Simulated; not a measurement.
Consider the formal exchange of groups at the Si–S bond: `C[SiH2]SSC` + `NC(F)S` → `C[SiH2]C(N)F` + `CSSS`.

Computed with an electronic-structure code on PBE0-D4/def2-TZVP structures; ΔE is electronic, products minus reactants. CBS: MP2 limit from def2 TZ/QZ plus the TZ coupled-cluster correction, frozen cores. DFT in def2-TZVPP. B3LYP here is the variant with VWN-RPA as its local correlation; programs differ in this. One conformer a species, not always the lowest.

Question: Is it downhill or uphill in electronic energy at CCSD(T)/CBS, and by how much? (An estimate is asked.)

Answer: Computed: Uphill: ΔE = +0.53 eV.

Question: What do these levels give: r2SCAN-D4, ωB97X-V, ωB97M-V, r2SCAN, PBE0, B3LYP, HF/def2-TZVPP, MP2/def2-TZVPP, MP2/def2-QZVPP, SCS-MP2/def2-QZVPP, HF/CBS(def2), CCSD/CBS(def2)? (Estimate.)

Answer: the program gave: r2SCAN-D4 0.47, ωB97X-V 0.53, ωB97M-V 0.51, r2SCAN 0.47, PBE0 0.49, B3LYP 0.40, HF/def2-TZVPP 0.61, MP2/def2-TZVPP 0.61, MP2/def2-QZVPP 0.58, SCS-MP2/def2-QZVPP 0.56, HF/CBS(def2) 0.60, CCSD/CBS(def2) 0.54 eV.

Largest T1 diagnostic among the species: 0.014.

From PBE to PBE0 (25 % exact exchange), in def2-TZVPP and without D4, ΔE moves by +0.10 eV.

Wall-clock times of runs on species here: PBE0-D4/def2-TZVP vibrational analysis (3 runs), 85 s to 2.3 min each. They ran on 2 threads of various AMD EPYC and Arm Neoverse processors, plus one NVIDIA H100 GPU for one of the runs. Shared hosts and GPUs; development build.
